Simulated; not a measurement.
Spin polarisation of the 6d9 shell in Ds. Start: [Rn] 5f14 6d(up 4.5, down 4.5) 7s(up 0.5, down 0.5); electrons of 6d are moved from spin down to spin up, other shells keep equal spins. Method: non-relativistic Kohn-Sham, BLYP, spin-polarised, spherical densities, point nucleus; computed with a radial shooting solver on a logarithmic mesh with Libxc functionals.

| moment (Bohr magnetons) | E - E(0) (eV) | e(6d up) (eV) | e(6d down) (eV) | 7s down minus up (eV) | 6p down minus up (eV) |
|---|---|---|---|---|---|
| 0 | 0.000 | -7.618 | -7.618 | 0.000 | 0.000 |
| 0.25 | -0.008 | -7.678 | -7.558 | 0.035 | 0.118 |
| 0.5 | -0.030 | -7.736 | -7.496 | 0.071 | 0.236 |
| 0.75 | -0.068 | -7.793 | -7.433 | 0.106 | 0.354 |
| 1 | -0.120 | -7.848 | -7.369 | 0.142 | 0.471 |

At moment 1 the spin-polarisation energy is -0.120 eV and the 6d exchange splitting 0.480 eV, that is 0.480 eV per Bohr magneton; E = -I m^2/4 would give I = 0.480 eV.

Timing: 5 timed runs behind this needed 0.38 s of wall time each, on one thread (processor not recorded).
